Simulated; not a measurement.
The numbers below are computed, except where a source is named.
The livermorium anion Lv- inside a hard spherical wall (all orbitals vanish at R), configuration held at [Rn] 5f14 6d10 7s2 7p5 and not refilled when levels cross. Code: a radial shooting solver on a logarithmic mesh with Libxc functionals. Model: scalar-relativistic Kohn-Sham, PBE, spin-unpolarised, spherical densities, finite nucleus; Fermi nuclear charge, rms radius 6.12 fm (estimated from 0.836 A^(1/3) + 0.57 fm). Eigenvalues in eV, with the zero of energy where the potential of the charges vanishes at infinity; a dash marks a level that is unbound or too diffuse for the functional's potential to be trusted. A positive occupied level is held by the wall or, in an anion where self-interaction has pushed it up, behind a barrier. The pressure on the wall is -dE/dV.

| R (bohr) | E (hartree) | kinetic (hartree) | e(6p) | e(6d) | e(7s) | e(7p) | e(7d, empty) | e(6f, empty) | pressure (GPa) |
|---|---|---|---|---|---|---|---|---|---|
| 20 | -51645.2564 | 70715.108 | -88.047 | -20.067 | -15.219 | 0.435 | 2.753 | 3.257 | < 0.0001 |
| 15 | -51645.2562 | 70715.109 | -88.018 | -20.038 | -15.190 | 0.459 | 3.753 | 4.729 | 0.00112 |
| 12 | -51645.2552 | 70715.116 | -87.913 | -19.934 | -15.090 | 0.543 | 4.801 | 6.416 | 0.0132 |
| 8 | -51645.2328 | 70715.233 | -86.922 | -18.955 | -14.168 | 1.339 | 7.933 | 11.332 | 0.712 |
| 4 | -51644.0485 | 70720.260 | -75.448 | -8.124 | -4.404 | 13.737 | 32.460 | 31.591 | 225 |
| 3 | -51640.0797 | 70737.096 | -59.325 | 6.639 | 11.458 | 38.240 | 72.591 | 54.162 | 2250 |
| 2.5 | -51632.4570 | 70767.889 | -40.434 | 25.392 | 35.663 | 75.183 | 125.69 | 81.602 | 9370 |
| 2 | -51608.0933 | 70858.448 | -2.355 | 69.146 | 102.35 | 170.96 | 248.42 | 143.96 | 50400 |
| 1.5 | -51510.4182 | 71188.852 | 102.74 | 203.61 | 330.77 | 464.73 | 590.10 | 322.15 | 404000 |

Cost: 9 timed runs behind this took 0.18 to 0.21 s of wall time each (median 0.19 s), on one thread (processor not recorded).
